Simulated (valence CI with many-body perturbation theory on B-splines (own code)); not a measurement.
The numbers below are computed, except where a source is named.
## Ladder of approximations for Th56+

Method: configuration interaction combined with many-body perturbation theory (CI+MBPT): six valence electrons over a frozen Dirac-Fock core [Ar] 3d10, radial functions for each j: 9 s, 9 p, 8 d, 6 f, 3 g, 1 h, with the one-electron correlation potential Σ1 (screened to all orders), the two-electron term Σ2, the three-electron term Σ3, Breit, model QED; selected single and double excitations, second order for the rest, scaled by the run's own slope (own B-spline code, finite nucleus).

The last digits are not significant, and no measured levels were compared; by estimate large intervals hold to a few tenths of a per cent, small ones and those within an open d or f shell to about a per cent. Among the levels kept, up to 620 cm⁻¹ of a level comes from second order outside the variational space, and about a tenth of that is noise between levels of different J, which matters for small intervals.

Each rung adds one term. CI alone is the Dirac-Coulomb CI over the frozen core; QED comes last and gives the full result, which names the levels. Energies are above (4s^2 4p1/2^2 4p3/2^2) J=2 on the same rung, in × 10³ cm⁻¹.

Levels are named by their leading jj configuration (3d3/2^4 stands for four electrons in 3d with j = 3/2), which in mixed levels can hold well under half, so a name can repeat and another be missing. Letters in brackets count levels of one name in rising energy.

| Level | CI alone | Σ1 | Σ2 | Σ3 | Breit | QED | Full |
| --- | --- | --- | --- | --- | --- | --- | --- |
| (4s^2 4p1/2^2 4p3/2^2) J=0 | 95.92 | +0.01 | -0.93 | -0.36 | +0.75 | -0.06 | 95.33 |
| (4s^2 4p1/2^2 4p3/2 4d3/2) J=2 | 1723.5 | -2.65 | -2.23 | +0.48 | -3.74 | -5.17 | 1710.2 |
| (4s^2 4p1/2^2 4p3/2 4d3/2) J=0 | 1754.9 | -2.64 | -2.49 | +0.47 | -2.63 | -5.20 | 1742.4 |
| (4s^2 4p1/2^2 4p3/2 4d3/2) J=1 | 1764.4 | -2.62 | -3.13 | +0.39 | -3.57 | -5.22 | 1750.2 |
| (4s^2 4p1/2^2 4p3/2 4d3/2) J=3 | 1768.8 | -2.62 | -2.50 | +0.30 | -4.63 | -5.14 | 1754.2 |
| (4s^2 4p1/2 4p3/2^3) J=1 | 2183.5 | +3.58 | +3.69 | +0.11 | -23.11 | +1.34 | 2169.1 |
| (4s^2 4p1/2^2 4p3/2 4d5/2) J=4 | 2199.3 | -1.25 | -2.64 | +0.52 | -12.79 | -4.05 | 2179.1 |
| (4s^2 4p1/2 4p3/2^3) J=2 | 2231.0 | +3.58 | +2.97 | -0.07 | -23.75 | +1.37 | 2215.1 |
| (4s^2 4p1/2^2 4p3/2 4d5/2) J=2 | 2243.5 | -1.22 | -4.64 | +0.43 | -12.14 | -4.21 | 2221.8 |
| (4s^2 4p1/2^2 4p3/2 4d5/2) J=3 | 2358.5 | -1.25 | -9.08 | -0.18 | -12.50 | -4.10 | 2331.4 |
| (4s^2 4p1/2^2 4p3/2 4d5/2) J=1 | 2398.8 | -1.22 | -7.65 | -0.41 | -11.31 | -4.11 | 2374.1 |
| (4s 4p1/2^2 4p3/2^3) J=2 | 3387.3 | +2.14 | +0.45 | +0.66 | -7.32 | -19.11 | 3364.1 |
| (4s^2 4p1/2^2 4d3/2^2) J=2 | 3481.4 | -5.27 | -4.95 | +0.88 | -7.43 | -10.38 | 3454.2 |
| (4s 4p1/2^2 4p3/2^3) J=1 | 3524.7 | +2.09 | -2.93 | +0.46 | -8.22 | -18.09 | 3498.0 |
| (4s^2 4p1/2^2 4d3/2^2) J=0 | 3580.9 | -5.23 | -6.09 | +0.47 | -6.21 | -10.37 | 3553.4 |
| (4s^2 4p1/2 4p3/2^2 4d3/2) J=2 [a] | 3858.2 | +0.93 | +1.49 | +0.88 | -27.38 | -3.73 | 3830.4 |
| (4s^2 4p1/2 4p3/2^2 4d3/2) J=1 [a] | 3859.4 | +0.96 | +1.24 | +0.87 | -26.91 | -4.11 | 3831.4 |
| (4s^2 4p1/2 4p3/2^2 4d3/2) J=0 | 3866.2 | +0.94 | +1.43 | +0.89 | -27.39 | -3.86 | 3838.3 |
| (4s^2 4p1/2 4p3/2^2 4d3/2) J=3 [a] | 3901.8 | +0.95 | +1.05 | +0.69 | -28.56 | -3.71 | 3872.2 |
| (4s^2 4p1/2 4p3/2^2 4d3/2) J=4 | 3943.2 | +0.93 | +0.82 | +0.43 | -29.48 | -3.71 | 3912.2 |
| (4s^2 4p1/2^2 4d3/2 4d5/2) J=3 | 3988.5 | -3.74 | -7.06 | +0.82 | -16.17 | -9.10 | 3953.3 |
| (4s^2 4p1/2 4p3/2^2 4d3/2) J=2 [b] | 4004.1 | +0.96 | -0.43 | +0.28 | -27.41 | -3.77 | 3973.7 |
| (4s^2 4p1/2^2 4d3/2 4d5/2) J=4 | 4017.2 | -3.46 | -6.08 | +0.73 | -17.15 | -8.58 | 3982.7 |
| (4s^2 4p1/2^2 4d3/2 4d5/2) J=2 | 4033.1 | -3.74 | -8.11 | +0.68 | -15.96 | -9.15 | 3996.9 |
| (4s^2 4p1/2^2 4d3/2 4d5/2) J=1 | 4060.5 | -3.84 | -9.26 | +0.62 | -14.69 | -9.38 | 4024.0 |
| (4s^2 4p1/2 4p3/2^2 4d3/2) J=3 [b] | 4100.9 | +0.97 | -6.95 | -0.09 | -28.19 | -3.72 | 4062.9 |
| (4s^2 4p1/2 4p3/2^2 4d3/2) J=2 [c] | 4116.8 | +1.04 | -8.22 | -0.08 | -26.78 | -4.35 | 4078.4 |
| (4s^2 4p1/2 4p3/2^2 4d3/2) J=1 [b] | 4133.9 | +1.09 | -9.22 | -0.10 | -26.17 | -4.92 | 4094.5 |
| (4s^2 4p1/2^2 4p3/2 4f5/2) J=3 | 4189.4 | -1.86 | -6.47 | -1.78 | -16.78 | -5.63 | 4156.9 |
| (4s^2 4p1/2 4p3/2^2 4d3/2) J=1 [c] | 4209.1 | +1.04 | -8.93 | -0.47 | -26.52 | -4.31 | 4169.9 |
| (4s^2 4p1/2^2 4p3/2 4f5/2) J=2 | 4226.9 | -1.83 | -6.77 | -2.11 | -16.61 | -5.51 | 4194.1 |

The middle columns are the shifts that each term adds.

(1) How does the ionisation energy move along the ladder, and which term matters most?

Answers

(1) CI alone 3526.3, + Σ1 3527.9, + Σ2 3528.6, + Σ3 3528.0, + Breit 3524.9, + QED 3524.5 eV. The largest step is Breit, -3.1 eV. NIST lists 3522 ± 5 eV (theoretical).

The run behind this needed 15 min of wall time on one thread of Intel Xeon at 2.3 GHz. The host was shared with other jobs, which can slow a run.
